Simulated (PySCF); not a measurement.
C3H8FNSi. Atoms are numbered in the order given.

```xyz
14

C      2.6789     1.0649     0.2048
N      1.3122     0.6260     0.3430
C      0.9164    -0.4029    -0.2789
C     -0.4883    -0.9035    -0.1109
F     -0.9629    -1.3417    -1.3523
Si    -1.6706     0.4323     0.6007
H      3.2801     0.4480    -0.4927
H      3.1673     1.0580     1.1937
H      2.6909     2.1117    -0.1413
H      1.5632    -0.9883    -0.9674
H     -0.4723    -1.7852     0.5609
H     -1.3545     0.7181     2.0254
H     -3.0479    -0.1355     0.5198
H     -1.5992     1.6634    -0.2287
```

Geometry optimised at B3LYP-D3(BJ)/def2-SVP. The structure was generated by enumeration; whether it is a known compound was not checked. One conformer was computed; it need not be the lowest.

These are ωB97X/def2-TZVP (PySCF) values and carry that method's errors.

ESP charges are fitted to the potential on shells at 1.4 to 2.0 van der Waals radii. Atomic charges (e):

```
atom  Löwdin  ESP fit  Mulliken    IAO  meta-Löwdin
----  ------  -------  --------  -----  -----------
C1     -0.33      ___     -0.22  -0.29        -0.22
N2      0.09      ___     -0.27  -0.27        -0.24
C3     -0.23     0.24     -0.04   0.03         0.04
C4     -0.43    -0.02      0.07  -0.10        -0.03
F5      0.08    -0.22     -0.24  -0.34        -0.33
Si6     0.30      ___      0.23   0.66         0.51
H7      0.10      ___      0.09   0.11         0.09
H8      0.12      ___      0.13   0.16         0.13
H9      0.12      ___      0.13   0.16         0.13
H10     0.13      ___      0.11   0.11         0.09
H11     0.14     0.11      0.10   0.15         0.12
H12    -0.03    -0.08     -0.03  -0.12        -0.09
H13    -0.04    -0.06     -0.04  -0.14        -0.10
H14    -0.03    -0.04     -0.03  -0.12        -0.09
```

What belongs in the gaps? (The exact figures need the calculation; the answer reports its results.)


- C1, ESP fit: -0.39
- N2, ESP fit: -0.28
- Si6, ESP fit: 0.22
- H7, ESP fit: 0.13
- H8, ESP fit: 0.16
- H9, ESP fit: 0.17
- H10, ESP fit: 0.06

Give the Mayer and Wiberg (Löwdin basis) orders of the bonds. (The exact figures need the calculation; the answer reports its results.)


```
bond     Mayer  Wiberg
-------  -----  ------
C1–N2     0.94    1.39
N2–C3     1.95    2.27
C3–C4     1.00    1.24
C4–F5     0.96    1.59
C4–Si6    0.92    1.05
C1–H7     0.97    0.92
C1–H8     0.97    0.92
C1–H9     0.97    0.92
C3–H10    0.93    0.84
C4–H11    0.94    0.83
Si6–H12   0.95    0.95
Si6–H13   0.97    0.95
Si6–H14   0.96    0.96
```
